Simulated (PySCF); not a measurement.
These 2 structures share the formula C7H10N2Si. Computed with PBE0-D3(BJ)/def2-SVP geometry optimisation, gas phase (PySCF). Energies are electronic, without zero-point or thermal terms, for one conformer each. No frequencies were run at this level. Point groups hold within 0.08 Å.

Task: Rank from lowest to highest electronic energy at this level (kcal/mol).
A. `[CH:1]#[C:2][Si@H:3]([CH3:4])[n:5]1[cH:6][n:7][c:8]([CH3:9])[cH:10]1` with C2–Si3–N5–C6 139°
B. `[CH2:1]=[CH:2][c:3]1[n:4][n:5][cH:6][c:7]([CH3:8])[c:9]1[SiH3:10]` with C1–C2–C3–N4 -1°

Result: A (0.0), B (24.4).

As drawn, the lower has a C≡C bond, which the higher lacks; the higher has an N–N linkage and a C=C bond outside aromatic rings, which the lower lacks.

| SMILES | E (Eh) | E rel (kcal/mol) | dipole (D) | point group | A, B, C (MHz) |
| --- | --- | --- | --- | --- | --- |
| C#C[Si@H](C)n1cnc(C)c1 | -670.81260 | 0.0 | 3.60 | C1 | 2056, 715.7, 562.5 |
| C=Cc1nncc(C)c1[SiH3] | -670.77370 | 24.4 | 3.57 | – | 1458, 1119, 640.5 |

Task: How do the relative energies change in single points at CAM-B3LYP/pcSseg-1 (no added dispersion term) on the same geometries?

Result: 
```tsv
SMILES	PBE0-D3(BJ)/def2-SVP (kcal/mol)	CAM-B3LYP/pcSseg-1 (kcal/mol)	shift
C#C[Si@H](C)n1cnc(C)c1	0.0	0.0	0.0
C=Cc1nncc(C)c1[SiH3]	24.4	32.2	+7.8
```

Each column counts from its own lowest isomer. The order is unchanged; the largest shift is 7.8 kcal/mol.

Wall-clock times with 20 atoms in the input: CAM-B3LYP/pcSseg-1 NMR shielding (2 runs), 50 s to 1.8 min each; PBE0-D3(BJ)/def2-SVP geometry optimisation (2 runs), 3.1 to 4.6 min each. They ran on one thread of Arm Neoverse V2 (where recorded). This isn't a like-for-like benchmark. Some hosts were shared, so the times are rough.
